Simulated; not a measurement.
Values are calculated unless marked as measured or tabulated.
Q: At XLIII, configuration [Kr] 4d7. Code: a radial shooting solver on a logarithmic mesh with Libxc functionals. Model: Dirac Kohn-Sham, PBE, spin-unpolarised, spherical densities, point nucleus; open shells are shared between the two j in proportion to 2j + 1. Some entries of the table are withheld. Estimate them.

| orbital | occ. | eigenvalue (Ry) | r(max) (bohr) |
|---|---|---|---|
| 1s1/2 | 2 | -7177.678 | (1) |
| 2s1/2 | 2 | -1414.520 | 0.05453 |
| 2p1/2 | 2 | -1365.366 | 0.03964 |
| 2p3/2 | 4 | -1174.227 | 0.04771 |
| 3s1/2 | 2 | -448.3002 | 0.1530 |
| 3p1/2 | 2 | -426.4638 | 0.1423 |
| 3p3/2 | 4 | -382.5535 | 0.1582 |
| 3d3/2 | 4 | -347.6266 | (2) |
| 3d5/2 | 6 | -338.3720 | (3) |
| 4s1/2 | 2 | -196.0519 | 0.3298 |
| 4p1/2 | 2 | -186.4417 | 0.3250 |
| 4p3/2 | 4 | -172.9149 | 0.3515 |
| 4d3/2 | 2.8 | -157.7541 | 0.3353 |
| 4d5/2 | 4.2 | -154.9568 | 0.3425 |
| 5s1/2 | 0 | -108.7382 | 0.6041 |
| 5p1/2 | 0 | -104.2147 | 0.6082 |
| 5p3/2 | 0 | -98.67710 | 0.6459 |

A: 
(1) 1s1/2 r(max) (bohr): 0.009289
(2) 3d3/2 r(max) (bohr): 0.1225
(3) 3d5/2 r(max) (bohr): 0.1268

The calculation behind this took 0.16 s of wall time on one thread (processor not recorded).
